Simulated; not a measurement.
All-electron atom: Ne V in [He] 2s2 2p2. Calculated with a radial shooting solver on a logarithmic mesh with Libxc functionals: Dirac Kohn-Sham, PBEsol, spin-unpolarised, spherical densities, point nucleus; open shells are shared between the two j in proportion to 2j + 1.

Normalised radial functions P(r) = r R(r) (large component), r in bohr:

r	2p1/2	2p3/2
0.005521	0.0012	0.0011
0.007483	0.0022	0.0021
0.01006	0.0038	0.0037
0.01353	0.0067	0.0065
0.01819	0.0118	0.0115
0.02465	0.0209	0.0204
0.03314	0.0360	0.0354
0.04455	0.0614	0.0606
0.0599	0.1028	0.1018
0.08118	0.1704	0.1690
0.1091	0.2703	0.2686
0.1467	0.4120	0.4099
0.1973	0.5966	0.5943
0.2674	0.8152	0.8130
0.3595	1.0164	1.0146
0.4833	1.1405	1.1395
0.6498	1.1149	1.1149
0.8736	0.9117	0.9126
1.184	0.5822	0.5835
1.592	0.2773	0.2782
2.14	0.0886	0.0890

2p1/2: eigenvalue -109.07 eV, 0 radial nodes, <r> = 0.707 bohr, 90 % of the charge inside 1.16 bohr. 2p3/2: eigenvalue -108.90 eV, 0 radial nodes, <r> = 0.708 bohr, 90 % of the charge inside 1.16 bohr.

The calculation behind this took 0.04 s (wall time) on one thread (processor not recorded).
